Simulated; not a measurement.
Species: the tin ion Sn+. Configuration: [Kr] 4d10 5s2 5p1 (the NIST ground configuration).

Calculated with a radial shooting solver on a logarithmic mesh with Libxc functionals: Dirac Kohn-Sham, LDA (Slater exchange, Perdew-Wang correlation), spin-unpolarised, spherical densities, point nucleus; open shells fill j = l - 1/2 first.

Energy parts (hartree):
total: -6173.41654
kinetic: 6498.96206
electron-nucleus: -14977.18256
Hartree: 2464.41282
exchange-correlation: -159.60885

Orbitals (lengths in bohr, moments of r in powers of bohr; <r^-3> diverges for s and p1/2):
| orbital | occ. | eigenvalue (hartree) | <r^-3> |
|---|---|---|---|
| 1s1/2 | 2 | -1064.591 | - |
| 2s1/2 | 2 | -160.9481 | - |
| 2p1/2 | 2 | -150.4405 | - |
| 2p3/2 | 4 | -141.9768 | 4297 |
| 3s1/2 | 2 | -31.27484 | - |
| 3p1/2 | 2 | -27.00017 | - |
| 3p3/2 | 4 | -25.45497 | 799.4 |
| 3d3/2 | 4 | -17.87068 | 125.7 |
| 3d5/2 | 6 | -17.55136 | 117.3 |
| 4s1/2 | 2 | -5.19791 | - |
| 4p1/2 | 2 | -3.77367 | - |
| 4p3/2 | 4 | -3.49236 | 145.4 |
| 4d3/2 | 4 | -1.26339 | 15.61 |
| 4d5/2 | 6 | -1.22475 | 14.38 |
| 5s1/2 | 2 | -0.66291 | - |
| 5p1/2 | 1 | -0.39822 | - |
| 5p3/2 | 0 | -0.37649 | 11.19 |

The highest occupied level is 5p1/2 at -10.836 eV. For comparison, the ionisation energy in NIST's Atomic Spectra Database is 14.633 eV (measured). In exact Kohn-Sham theory the highest level is minus the ionisation energy, but local and semilocal functionals leave it too shallow, through self-interaction and a potential that decays too fast; potentials with the right tail come closer. Summed over all electrons, <r^2> = 44.64 bohr^2, which gives a Langevin (diamagnetic) susceptibility term of -35.4 x 10^-6 cm^3/mol. The density falls to 0.001 e/bohr^3 at r = 4.18 bohr.

Beside tabulated values, note that spin-unpolarised runs miss the spin-polarisation part of the exchange energy of open shells.

Cost: the calculation behind this needed 0.24 s (wall time) on one thread (processor not recorded).
